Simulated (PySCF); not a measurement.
PySCF input (M06-2X/def2-TZVPD):

```python
from pyscf import gto, scf, dft

mol = gto.M(
    atom='''
    S     0.00000000    0.00000000   -0.00000000
    H     1.41402883   -0.00613539    0.00185772
    H    -1.41402883    0.00613539   -0.00185772
    H     0.00615167    1.41397409   -0.01257224
    H    -0.00615167   -1.41397409    0.01257224
    H    -0.00180308    0.01258019    1.41398625
    H     0.00180308   -0.01258019   -1.41398625
    ''',
    basis='def2-tzvpd',
    charge=1,
    spin=1,
    verbose=4,
)

mf = dft.UKS(mol, xc='m062x').density_fit(auxbasis='def2-universal-jkfit')
mf.grids.level = 4
mf.conv_tol = 1e-9
mf.max_cycle = 100
mf.max_memory = 1500
mf.kernel()
if not mf.converged:
    mf = mf.newton()
    mf.kernel(mf.make_rdm1())
for _ in range(2):
    mo, _, stable, _ = mf.stability(return_status=True)
    if stable:
        break
    mf.kernel(mf.make_rdm1(mo, mf.mo_occ))
mf.analyze()
```

End of the output:

```
Extra cycle  E= -401.192153887696  delta_E= -3.41e-13  |g|= 1.66e-07  |ddm|= 1.33e-06
converged SCF energy = -401.192153887696  <S^2> = 0.76610101  2S+1 = 2.0160367
uhf_internal: lowest eigs of H = [0.00442013 0.31840197 0.45456627]
<class 'pyscf.df.df_jk.DFUKS'> wavefunction is stable in the internal stability analysis
**** SCF Summaries ****
Total Energy =                        -401.192153887696350
Nuclear Repulsion Energy =              39.662854139260020
One-electron Energy =                 -624.730222530444507
Two-electron Energy =                  183.875214503488081
Two-electron Coulomb Energy =          211.455135740548798
DFT Exchange-Correlation Energy =      -27.579921237060717
HOMO-LUMO gap [eV] =                     3.887277680481625
**** MO energy ****
                             alpha | beta                alpha | beta
MO #1   energy= -90.3004898277556  | -90.3020405329862  occ= 1 | 1
MO #2   energy= -8.6387838340591   | -8.63955470525561  occ= 1 | 1
MO #3   energy= -6.56041921863041  | -6.5622565032776   occ= 1 | 1
MO #4   energy= -6.56041903706772  | -6.5622562400957   occ= 1 | 1
MO #5   energy= -6.55712620698004  | -6.55758071331534  occ= 1 | 1
MO #6   energy= -1.21538315431883  | -1.19761192625421  occ= 1 | 1
MO #7   energy= -0.873527158668634 | -0.8293345609356   occ= 1 | 1
MO #8   energy= -0.873524345926502 | -0.822945257986324 occ= 1 | 1
MO #9   energy= -0.826595583766171 | -0.822944949886381 occ= 1 | 1
MO #10  energy= -0.607635738276446 | -0.541430695981944 occ= 1 | 1
MO #11  energy= -0.559574899450737 | -0.398575874929296 occ= 1 | 0
MO #12  energy= -0.235601223107459 | -0.234710641534399 occ= 0 | 0
MO #13  energy= -0.138914541810629 | -0.14006841610064  occ= 0 | 0
MO #14  energy= -0.13891390041885  | -0.140067563956976 occ= 0 | 0
MO #15  energy= -0.1301429487279   | -0.129571397477256 occ= 0 | 0
MO #16  energy= -0.121437107328926 | -0.126665203273688 occ= 0 | 0
MO #17  energy= -0.112232222546686 | -0.117534892015866 occ= 0 | 0
MO #18  energy= -0.11223166902815  | -0.117534196122856 occ= 0 | 0
MO #19  energy= -0.0391017753603241 | -0.0269672436206457 occ= 0 | 0
MO #20  energy= -0.0391005987066854 | -0.0269664404415943 occ= 0 | 0
MO #21  energy= -0.0305583885415694 | -0.0233840913627125 occ= 0 | 0
MO #22  energy= -0.0223357987521231 | -0.0187401928144788 occ= 0 | 0
MO #23  energy= -0.0188951776423956 | -0.0182371411584242 occ= 0 | 0
MO #24  energy= -0.0152266345320547 | -0.0149877291246248 occ= 0 | 0
MO #25  energy= 0.0444461902419933 | 0.0350502436404404 occ= 0 | 0
MO #26  energy= 0.0444464219637232 | 0.0427988494830233 occ= 0 | 0
MO #27  energy= 0.0494214273883353 | 0.0427998751478355 occ= 0 | 0
MO #28  energy= 0.075067015405233  | 0.0549562520558471 occ= 0 | 0
MO #29  energy= 0.0750896909453791 | 0.0692985897059126 occ= 0 | 0
MO #30  energy= 0.0750896946799484 | 0.0692991073782106 occ= 0 | 0
MO #31  energy= 0.142948926745832  | 0.15266024565452   occ= 0 | 0
MO #32  energy= 0.142950079829561  | 0.152660339625299  occ= 0 | 0
MO #33  energy= 0.159652601304522  | 0.155152379514628  occ= 0 | 0
MO #34  energy= 0.160338542459989  | 0.15515296892719   occ= 0 | 0
MO #35  energy= 0.165935855367591  | 0.155560802856731  occ= 0 | 0
MO #36  energy= 0.165936332335155  | 0.16238056017986   occ= 0 | 0
MO #37  energy= 0.196178099075344  | 0.17729094180793   occ= 0 | 0
MO #38  energy= 0.1986055949272    | 0.180773165576522  occ= 0 | 0
MO #39  energy= 0.198605884771096  | 0.194330091262428  occ= 0 | 0
MO #40  energy= 0.198805819557046  | 0.194330682965694  occ= 0 | 0
MO #41  energy= 0.212022515498561  | 0.198171772530383  occ= 0 | 0
MO #42  energy= 0.212383964906347  | 0.20579017381293   occ= 0 | 0
MO #43  energy= 0.266773614308131  | 0.269623117193574  occ= 0 | 0
MO #44  energy= 0.272491644617476  | 0.269623311402794  occ= 0 | 0
MO #45  energy= 0.272491912395845  | 0.270703078440445  occ= 0 | 0
MO #46  energy= 0.326369021667268  | 0.324250475709995  occ= 0 | 0
MO #47  energy= 0.335987088616506  | 0.332887299240653  occ= 0 | 0
MO #48  energy= 0.384512297964679  | 0.386022503029014  occ= 0 | 0
MO #49  energy= 0.402909704509635  | 0.399984220969506  occ= 0 | 0
MO #50  energy= 0.402910006563211  | 0.399984365337673  occ= 0 | 0
MO #51  energy= 0.409213946046072  | 0.403339380222886  occ= 0 | 0
MO #52  energy= 0.511786306513379  | 0.498473177548979  occ= 0 | 0
MO #53  energy= 0.511786961163341  | 0.498474842525513  occ= 0 | 0
MO #54  energy= 0.522405743538915  | 0.522843914867828  occ= 0 | 0
MO #55  energy= 0.733749811136625  | 0.72259367672909   occ= 0 | 0
MO #56  energy= 0.745702795205638  | 0.744195691998033  occ= 0 | 0
MO #57  energy= 0.86740373707342   | 0.858228059350161  occ= 0 | 0
MO #58  energy= 1.04406282616167   | 1.04063381457146   occ= 0 | 0
MO #59  energy= 1.05666976439941   | 1.05711343020247   occ= 0 | 0
MO #60  energy= 1.0566704514618    | 1.05711441638489   occ= 0 | 0
MO #61  energy= 1.2591245923369    | 1.24569850087672   occ= 0 | 0
MO #62  energy= 1.26960466728858   | 1.2652143635338    occ= 0 | 0
MO #63  energy= 1.26960566254646   | 1.26521565438188   occ= 0 | 0
MO #64  energy= 1.32290750212486   | 1.32403555156634   occ= 0 | 0
MO #65  energy= 1.33033026399016   | 1.33099029618573   occ= 0 | 0
MO #66  energy= 1.35774323326535   | 1.35593179707257   occ= 0 | 0
MO #67  energy= 1.3577451898638    | 1.35593348011755   occ= 0 | 0
MO #68  energy= 1.37825399200895   | 1.38128555549305   occ= 0 | 0
MO #69  energy= 1.37825505780698   | 1.38128650498776   occ= 0 | 0
MO #70  energy= 1.39168308576847   | 1.38299858518567   occ= 0 | 0
MO #71  energy= 1.51902578059891   | 1.50536349710289   occ= 0 | 0
MO #72  energy= 1.52345025656775   | 1.51439713063544   occ= 0 | 0
MO #73  energy= 1.76501991227485   | 1.76498062499064   occ= 0 | 0
MO #74  energy= 1.76502129919003   | 1.76498240643466   occ= 0 | 0
MO #75  energy= 1.79008604379315   | 1.7815232653001    occ= 0 | 0
MO #76  energy= 1.89834684812872   | 1.9247270139422    occ= 0 | 0
MO #77  energy= 1.96961929247268   | 1.95855371711659   occ= 0 | 0
MO #78  energy= 1.96961936107561   | 1.95855398038473   occ= 0 | 0
MO #79  energy= 1.97650972390398   | 1.96751559633818   occ= 0 | 0
MO #80  energy= 2.05606651530037   | 2.04212527406247   occ= 0 | 0
MO #81  energy= 2.06254304832428   | 2.05220220676292   occ= 0 | 0
MO #82  energy= 2.07291555711894   | 2.06548755452063   occ= 0 | 0
MO #83  energy= 2.0729159010528    | 2.06548827123475   occ= 0 | 0
MO #84  energy= 2.07505941274162   | 2.06822579307336   occ= 0 | 0
MO #85  energy= 2.07506094645543   | 2.06822744326858   occ= 0 | 0
MO #86  energy= 2.27863370739878   | 2.30891502065655   occ= 0 | 0
MO #87  energy= 2.31892846265349   | 2.3208915166402    occ= 0 | 0
MO #88  energy= 2.63339976510742   | 2.64076280317277   occ= 0 | 0
MO #89  energy= 2.63340372548158   | 2.64076511682332   occ= 0 | 0
MO #90  energy= 2.68856510802707   | 2.68641256560938   occ= 0 | 0
MO #91  energy= 2.71030423844736   | 2.71572184203808   occ= 0 | 0
MO #92  energy= 2.74990472969311   | 2.75015753044445   occ= 0 | 0
MO #93  energy= 3.01812837430449   | 3.01386399213287   occ= 0 | 0
MO #94  energy= 3.37007463168113   | 3.36443661241362   occ= 0 | 0
MO #95  energy= 3.37007567233976   | 3.36444089380266   occ= 0 | 0
MO #96  energy= 3.3967603671323    | 3.39059821355083   occ= 0 | 0
MO #97  energy= 8.98843170692208   | 8.97725863332121   occ= 0 | 0
MO #98  energy= 8.98843218779673   | 8.97725964036359   occ= 0 | 0
MO #99  energy= 8.99712750319871   | 8.99335249144427   occ= 0 | 0
MO #100 energy= 19.1685760021036   | 19.1681957326671   occ= 0 | 0

To work with the spin densities directly, `use mulliken_meta_spin()` only printing them here.

 ** Mulliken spin pop alpha/beta on meta-lowdin orthogonal AOs **
[...]
```

This state (charge 1, doublet) is run at the relaxed geometry of the species with charge 0 and multiplicity 1.
